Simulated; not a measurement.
Nudged elastic band run: CH2O2SZn

input.yaml

```yaml
crystal:
  periodic: [false, false, false]
  atoms:
    - { symbol: S, position_ang: [-1.856515, -1.15696, 1.877121] }
    - { symbol: C, position_ang: [1.294195, 0.465246, -0.973109] }
    - { symbol: O, position_ang: [1.60213, -0.433561, -0.141428] }
    - { symbol: Zn, position_ang: [-0.344468, -0.377196, 0.507933] }
    - { symbol: O, position_ang: [0.11808, 0.920842, -1.02732] }
    - { symbol: H, position_ang: [-2.81868, -0.345216, 1.374234] }
    - { symbol: H, position_ang: [2.066559, 0.858845, -1.663132] }
basis:
  gaussian: { orbitals: def2-SVP }
hamiltonian:
  xc: b3lyp
  dispersion: d4
neb:
  order_check: false
  images: 7
  f_tol: 0.05
  max_iterations: 60
  final_atoms:
    - { symbol: S, position_ang: [-1.57520419, -0.74645334, 0.74734472] }
    - { symbol: C, position_ang: [0.03430997, -0.45869761, -0.03244848] }
    - { symbol: O, position_ang: [0.9455307, -1.1953279, 0.19864492] }
    - { symbol: Zn, position_ang: [3.42263947, 0.36639248, 0.64085808] }
    - { symbol: O, position_ang: [0.16195839, 0.60048741, -0.84749193] }
    - { symbol: H, position_ang: [-2.28637505, 0.22905348, 0.13091636] }
    - { symbol: H, position_ang: [-0.64155828, 1.13654549, -0.88352467] }
  initial_path:
    images:
      - { positions_ang: [[-1.856515, -1.15696, 1.877121], [1.294195, 0.465246, -0.973109], [1.60213, -0.433561, -0.141428], [-0.344468, -0.377196, 0.507933], [0.11808, 0.920842, -1.02732], [-2.81868, -0.345216, 1.374234], [2.066559, 0.858845, -1.663132]] }
      - { positions_ang: [[-1.68728644, -1.0972355, 1.64020153], [1.03168007, 0.30773777, -0.69152592], [1.51648653, -0.59518081, -0.06283707], [0.25555014, -0.11293789, 0.20348917], [0.08316918, 0.73449135, -1.06564846], [-2.60911614, -0.17907531, 1.22675343], [1.47081767, 0.87420039, -1.29613369]] }
      - { positions_ang: [[-1.51805788, -1.03751101, 1.40328205], [0.76916513, 0.15022954, -0.40994284], [1.43084306, -0.75680061, 0.01575386], [0.85556829, 0.15132021, -0.10095465], [0.04825835, 0.54814071, -1.10397691], [-2.39955228, -0.01293462, 1.07927287], [0.87507633, 0.88955578, -0.92913537]] }
      - { positions_ang: [[-1.34882932, -0.97778651, 1.16636258], [0.5066502, -0.00727868, -0.12835976], [1.34519958, -0.91842042, 0.09434479], [1.45558643, 0.41557832, -0.40539848], [0.01334753, 0.36179006, -1.14230537], [-2.18998842, 0.15320607, 0.9317923], [0.279335, 0.90491117, -0.56213706]] }
      - { positions_ang: [[-1.17960075, -0.91806202, 0.92944311], [0.24413526, -0.16478691, 0.15322332], [1.25955611, -1.08004023, 0.17293573], [2.05560457, 0.67983643, -0.70984231], [-0.0215633, 0.17543941, -1.18063383], [-1.98042456, 0.31934676, 0.78431173], [-0.31640634, 0.92026656, -0.19513875]] }
      - { positions_ang: [[-1.27850161, -0.87515985, 0.88391851], [0.19167894, -0.23826459, 0.10680537], [1.18104976, -1.10886215, 0.17936302], [2.3973633, 0.60147544, -0.37216721], [0.02431712, 0.28170141, -1.09734836], [-2.05691218, 0.29677344, 0.62096289], [-0.39769433, 0.97433629, -0.36723523]] }
      - { positions_ang: [[-1.37740247, -0.83225768, 0.83839391], [0.13922262, -0.31174226, 0.06038742], [1.10254341, -1.13768407, 0.18579032], [2.73912202, 0.52311445, -0.03449211], [0.07019754, 0.38796341, -1.01406288], [-2.13339981, 0.27420012, 0.45761405], [-0.47898231, 1.02840602, -0.53933171]] }
      - { positions_ang: [[-1.47630333, -0.78935551, 0.79286932], [0.08676629, -0.38521994, 0.01396947], [1.02403706, -1.16650599, 0.19221762], [3.08088074, 0.44475346, 0.30318298], [0.11607797, 0.49422541, -0.93077741], [-2.20988743, 0.2516268, 0.29426521], [-0.5602703, 1.08247575, -0.71142819]] }
      - { positions_ang: [[-1.57520419, -0.74645334, 0.74734472], [0.03430997, -0.45869761, -0.03244848], [0.9455307, -1.1953279, 0.19864492], [3.42263947, 0.36639248, 0.64085808], [0.16195839, 0.60048741, -0.84749193], [-2.28637505, 0.22905348, 0.13091636], [-0.64155828, 1.13654549, -0.88352467]] }
```

Launched with:

```bash
$ dft run input.yaml --threads 2 --pin off --max-ram 3072MiB --backend cpu --events-out ev --progress --plain --runs-dir out
```

Output, in part (warnings, iteration lines):

```
NEB end point (image 0): max|allowed force component| = 1.718e-2 eV/Å (the criterion of neb.relax_end_points is 1.000e-2)
NEB end point (image 8): max|allowed force component| = 1.167e-2 eV/Å (the criterion of neb.relax_end_points is 1.000e-2)
NEB iter   1: max|band force component| = 8.642e3 eV/Å  barrier→ = 1454.6151 eV  barrier← = 1452.5328 eV  Δτ_max = 0.1983 Å  (339 SCF iters)
NEB iter   2: max|band force component| = 9.942e2 eV/Å  barrier→ = 255.4508 eV  barrier← = 253.3685 eV  Δτ_max = 0.2000 Å  (363 SCF iters)
NEB iter   3: max|band force component| = 7.824e2 eV/Å  barrier→ = 185.4852 eV  barrier← = 183.4029 eV  Δτ_max = 0.2000 Å  (328 SCF iters)
NEB iter   4: max|band force component| = 5.246e2 eV/Å  barrier→ = 129.5553 eV  barrier← = 127.4730 eV  Δτ_max = 0.2000 Å  (332 SCF iters)
NEB iter   5: max|band force component| = 2.630e2 eV/Å  barrier→ = 76.5796 eV  barrier← = 74.4973 eV  Δτ_max = 0.2000 Å  (308 SCF iters)
NEB iter   6: max|band force component| = 1.539e2 eV/Å  barrier→ = 48.1528 eV  barrier← = 46.0705 eV  Δτ_max = 0.1972 Å  (296 SCF iters)
NEB iter   7: max|band force component| = 8.390e1 eV/Å  barrier→ = 28.6141 eV  barrier← = 26.5318 eV  Δτ_max = 0.2000 Å  (283 SCF iters)
NEB iter   8: max|band force component| = 3.769e1 eV/Å  barrier→ = 16.7115 eV  barrier← = 14.6292 eV  Δτ_max = 0.2000 Å  (312 SCF iters)
NEB iter   9: max|band force component| = 2.018e1 eV/Å  barrier→ = 11.2055 eV  barrier← = 9.1232 eV  Δτ_max = 0.1991 Å  (315 SCF iters)
NEB iter  10: max|band force component| = 9.927e0 eV/Å  barrier→ = 7.7318 eV  barrier← = 5.6495 eV  Δτ_max = 0.2000 Å  (290 SCF iters)
NEB iter  11: max|band force component| = 6.189e0 eV/Å  barrier→ = 5.8963 eV  barrier← = 3.8140 eV  Δτ_max = 0.2000 Å  (283 SCF iters)
NEB iter  12: max|band force component| = 4.486e0 eV/Å  barrier→ = 4.9438 eV  barrier← = 2.8615 eV  Δτ_max = 0.2000 Å  (276 SCF iters)
NEB iter  13: max|band force component| = 2.781e0 eV/Å  barrier→ = 3.8152 eV  barrier← = 1.7329 eV  Δτ_max = 0.1999 Å  (268 SCF iters)
NEB iter  14: max|band force component| = 5.268e0 eV/Å  barrier→ = 3.7318 eV  barrier← = 1.6495 eV  Δτ_max = 0.1022 Å  (283 SCF iters)
NEB iter  15: max|band force component| = 2.182e0 eV/Å  barrier→ = 3.5262 eV  barrier← = 1.4439 eV  Δτ_max = 0.2000 Å  (257 SCF iters)
NEB iter  16: max|band force component| = 2.291e0 eV/Å  barrier→ = 3.8401 eV  barrier← = 1.7578 eV  Δτ_max = 0.0942 Å  (278 SCF iters)
NEB iter  17: max|band force component| = 1.152e0 eV/Å  barrier→ = 3.7210 eV  barrier← = 1.6387 eV  Δτ_max = 0.2000 Å  (261 SCF iters)
NEB iter  18: max|band force component| = 1.026e0 eV/Å  barrier→ = 3.1265 eV  barrier← = 1.0442 eV  Δτ_max = 0.2000 Å  (282 SCF iters)
NEB iter  19: max|band force component| = 1.831e0 eV/Å  barrier→ = 3.0510 eV  barrier← = 0.9687 eV  Δτ_max = 0.0997 Å  (276 SCF iters)
NEB iter  20: max|band force component| = 1.195e0 eV/Å  barrier→ = 2.9752 eV  barrier← = 0.8929 eV  Δτ_max = 0.1016 Å  (274 SCF iters)
NEB iter  21: max|band force component| = 8.933e-1 eV/Å  barrier→ = 2.9734 eV  barrier← = 0.8911 eV  Δτ_max = 0.1005 Å  (273 SCF iters)
NEB iter  22: max|band force component| = 6.252e-1 eV/Å  barrier→ = 3.2142 eV  barrier← = 1.1319 eV  Δτ_max = 0.2000 Å  (271 SCF iters)
NEB iter  23: max|band force component| = 7.100e-1 eV/Å  barrier→ = 2.9880 eV  barrier← = 0.9057 eV  Δτ_max = 0.1031 Å  (259 SCF iters)
NEB iter  24: max|band force component| = 1.745e0 eV/Å  barrier→ = 3.1140 eV  barrier← = 1.0317 eV  Δτ_max = 0.0511 Å  (242 SCF iters)
NEB iter  25: max|band force component| = 6.932e-1 eV/Å  barrier→ = 3.0286 eV  barrier← = 0.9463 eV  CI = image 3  Δτ_max = 0.0995 Å  (242 SCF iters)
NEB iter  26: max|band force component| = 1.376e0 eV/Å  barrier→ = 2.9603 eV  barrier← = 0.8780 eV  CI = image 3  Δτ_max = 0.0499 Å  (243 SCF iters)
NEB iter  27: max|band force component| = 1.448e0 eV/Å  barrier→ = 2.9355 eV  barrier← = 0.8532 eV  CI = image 3  Δτ_max = 0.1005 Å  (244 SCF iters)
NEB iter  28: max|band force component| = 1.206e0 eV/Å  barrier→ = 2.7093 eV  barrier← = 0.6270 eV  CI = image 3  Δτ_max = 0.1992 Å  (237 SCF iters)
NEB iter  29: max|band force component| = 1.405e0 eV/Å  barrier→ = 2.6106 eV  barrier← = 0.5283 eV  CI = image 3  Δτ_max = 0.1004 Å  (259 SCF iters)
NEB iter  30: max|band force component| = 8.955e-1 eV/Å  barrier→ = 2.4747 eV  barrier← = 0.3923 eV  CI = image 3  Δτ_max = 0.2000 Å  (247 SCF iters)
NEB iter  31: max|band force component| = 7.382e-1 eV/Å  barrier→ = 2.2618 eV  barrier← = 0.1795 eV  CI = image 3  Δτ_max = 0.1995 Å  (255 SCF iters)
NEB iter  32: max|band force component| = 2.726e0 eV/Å  barrier→ = 2.3705 eV  barrier← = 0.2882 eV  CI = image 4  Δτ_max = 0.2000 Å  (255 SCF iters)
NEB iter  33: max|band force component| = 2.278e0 eV/Å  barrier→ = 2.8544 eV  barrier← = 0.7721 eV  CI = image 4  Δτ_max = 0.2000 Å  (267 SCF iters)
NEB iter  34: max|band force component| = 1.994e0 eV/Å  barrier→ = 3.1164 eV  barrier← = 1.0341 eV  CI = image 4  Δτ_max = 0.1985 Å  (257 SCF iters)
NEB iter  35: max|band force component| = 2.048e0 eV/Å  barrier→ = 3.1375 eV  barrier← = 1.0552 eV  CI = image 4  Δτ_max = 0.2000 Å  (248 SCF iters)
NEB iter  36: max|band force component| = 3.264e0 eV/Å  barrier→ = 3.0889 eV  barrier← = 1.0066 eV  CI = image 4  Δτ_max = 0.1004 Å  (243 SCF iters)
NEB iter  37: max|band force component| = 1.379e0 eV/Å  barrier→ = 2.9750 eV  barrier← = 0.8927 eV  CI = image 4  Δτ_max = 0.2000 Å  (259 SCF iters)
NEB iter  38: max|band force component| = 1.071e0 eV/Å  barrier→ = 2.6567 eV  barrier← = 0.5744 eV  CI = image 4  Δτ_max = 0.1974 Å  (254 SCF iters)
NEB iter  39: max|band force component| = 3.037e0 eV/Å  barrier→ = 2.4443 eV  barrier← = 0.3620 eV  CI = image 3  Δτ_max = 0.1986 Å  (251 SCF iters)
NEB iter  40: max|band force component| = 3.142e0 eV/Å  barrier→ = 2.5681 eV  barrier← = 0.4858 eV  CI = image 4  Δτ_max = 0.0994 Å  (266 SCF iters)
NEB iter  41: max|band force component| = 3.228e0 eV/Å  barrier→ = 2.6380 eV  barrier← = 0.5557 eV  CI = image 3  Δτ_max = 0.2000 Å  (259 SCF iters)
NEB iter  42: max|band force component| = 2.981e0 eV/Å  barrier→ = 2.7573 eV  barrier← = 0.6750 eV  CI = image 3  Δτ_max = 0.2000 Å  (263 SCF iters)
NEB iter  43: max|band force component| = 2.989e0 eV/Å  barrier→ = 2.8750 eV  barrier← = 0.7927 eV  CI = image 3  Δτ_max = 0.2000 Å  (262 SCF iters)
NEB iter  44: max|band force component| = 2.917e0 eV/Å  barrier→ = 3.0714 eV  barrier← = 0.9891 eV  CI = image 3  Δτ_max = 0.2000 Å  (267 SCF iters)
NEB iter  45: max|band force component| = 1.911e0 eV/Å  barrier→ = 3.1380 eV  barrier← = 1.0557 eV  CI = image 3  Δτ_max = 0.2000 Å  (259 SCF iters)
NEB iter  46: max|band force component| = 1.649e0 eV/Å  barrier→ = 3.1938 eV  barrier← = 1.1115 eV  CI = image 3  Δτ_max = 0.2000 Å  (276 SCF iters)
NEB iter  47: max|band force component| = 2.053e0 eV/Å  barrier→ = 3.1646 eV  barrier← = 1.0823 eV  CI = image 3  Δτ_max = 0.2000 Å  (269 SCF iters)
NEB iter  48: max|band force component| = 3.999e0 eV/Å  barrier→ = 3.4664 eV  barrier← = 1.3841 eV  CI = image 2  Δτ_max = 0.2000 Å  (262 SCF iters)
NEB iter  49: max|band force component| = 4.144e0 eV/Å  barrier→ = 4.1185 eV  barrier← = 2.0362 eV  CI = image 2  Δτ_max = 0.2000 Å  (259 SCF iters)
NEB iter  50: max|band force component| = 3.585e0 eV/Å  barrier→ = 4.4984 eV  barrier← = 2.4161 eV  CI = image 2  Δτ_max = 0.1998 Å  (280 SCF iters)
NEB iter  51: max|band force component| = 2.633e0 eV/Å  barrier→ = 4.4677 eV  barrier← = 2.3854 eV  CI = image 2  Δτ_max = 0.2000 Å  (280 SCF iters)
NEB iter  52: max|band force component| = 3.820e0 eV/Å  barrier→ = 4.4773 eV  barrier← = 2.3950 eV  CI = image 2  Δτ_max = 0.1007 Å  (285 SCF iters)
NEB iter  53: max|band force component| = 1.474e0 eV/Å  barrier→ = 4.5127 eV  barrier← = 2.4304 eV  CI = image 2  Δτ_max = 0.2000 Å  (260 SCF iters)
NEB iter  54: max|band force component| = 1.953e0 eV/Å  barrier→ = 4.6288 eV  barrier← = 2.5465 eV  CI = image 2  Δτ_max = 0.1044 Å  (277 SCF iters)
NEB iter  55: max|band force component| = 2.109e0 eV/Å  barrier→ = 4.5817 eV  barrier← = 2.4994 eV  CI = image 2  Δτ_max = 0.0996 Å  (269 SCF iters)
NEB iter  56: max|band force component| = 1.276e0 eV/Å  barrier→ = 4.4805 eV  barrier← = 2.3982 eV  CI = image 2  Δτ_max = 0.0997 Å  (249 SCF iters)
NEB iter  57: max|band force component| = 1.823e0 eV/Å  barrier→ = 4.3844 eV  barrier← = 2.3021 eV  CI = image 2  Δτ_max = 0.0499 Å  (223 SCF iters)
NEB iter  58: max|band force component| = 1.465e0 eV/Å  barrier→ = 4.3395 eV  barrier← = 2.2572 eV  CI = image 2  Δτ_max = 0.1016 Å  (221 SCF iters)
NEB iter  59: max|band force component| = 1.082e0 eV/Å  barrier→ = 4.2590 eV  barrier← = 2.1767 eV  CI = image 2  Δτ_max = 0.1015 Å  (241 SCF iters)
NEB iter  60: max|band force component| = 8.982e-1 eV/Å  barrier→ = 4.1851 eV  barrier← = 2.1028 eV  CI = image 2  Δτ_max = 0.1013 Å  (224 SCF iters)
Error: NEB band did not converge after 60 iterations: max|band force component| = 8.98e-1 eV/Å (threshold 5.0e-2); raise `neb.max_iterations` in a new run, which can start from the last band evaluated (`neb.initial_path`, with `crystal.atoms` and `neb.final_atoms` set to its first and last images), …
```

It did not converge within its limit. The band didn't meet its force threshold, so its energies are provisional: the largest band force was still 0.90 eV/Å, and over the last iterations the top moved between 4.19 and 4.34 eV. Neighbouring images lie up to 3.2 Å apart, so the band is torn or far too coarse. Inner images lie below an end point, which means an intermediate or an end that isn't the lowest structure nearby. The orbitals stay closed-shell, which can raise the energy where a bond breaks towards radicals; this wasn't checked here.

Final band (atoms are numbered from 1 in the order of the input):

```json
{"image": "0", "path coordinate (Å)": "0.00", "energy (eV)": "0.00", "S1–Zn4 (Å)": "2.18", "C2–H7 (Å)": "1.11", "O3–Zn4 (Å)": "2.05"}
{"image": "1", "path coordinate (Å)": "1.55", "energy (eV)": "1.17", "S1–Zn4 (Å)": "2.17", "C2–H7 (Å)": "1.11", "O3–Zn4 (Å)": "2.58"}
{"image": "2", "path coordinate (Å)": "3.10", "energy (eV)": "4.19", "S1–Zn4 (Å)": "2.20", "C2–H7 (Å)": "1.38", "O3–Zn4 (Å)": "3.10"}
{"image": "3", "path coordinate (Å)": "6.30", "energy (eV)": "3.28", "S1–Zn4 (Å)": "2.91", "C2–H7 (Å)": "1.85", "O3–Zn4 (Å)": "3.18"}
{"image": "4", "path coordinate (Å)": "9.46", "energy (eV)": "2.12", "S1–Zn4 (Å)": "5.67", "C2–H7 (Å)": "1.93", "O3–Zn4 (Å)": "4.43"}
{"image": "5", "path coordinate (Å)": "12.61", "energy (eV)": "1.80", "S1–Zn4 (Å)": "4.74", "C2–H7 (Å)": "1.87", "O3–Zn4 (Å)": "3.06"}
{"image": "6", "path coordinate (Å)": "15.77", "energy (eV)": "2.03", "S1–Zn4 (Å)": "3.83", "C2–H7 (Å)": "1.93", "O3–Zn4 (Å)": "5.11"}
{"image": "7", "path coordinate (Å)": "18.92", "energy (eV)": "2.06", "S1–Zn4 (Å)": "3.78", "C2–H7 (Å)": "1.93", "O3–Zn4 (Å)": "4.62"}
{"image": "8", "path coordinate (Å)": "22.07", "energy (eV)": "2.08", "S1–Zn4 (Å)": "5.12", "C2–H7 (Å)": "1.93", "O3–Zn4 (Å)": "2.96"}
```

Time of the run: 16 min on 2 threads of Intel(R) Xeon(R) Platinum 8488C (Sapphire Rapids) (shared host), peak memory 0.26 GiB.
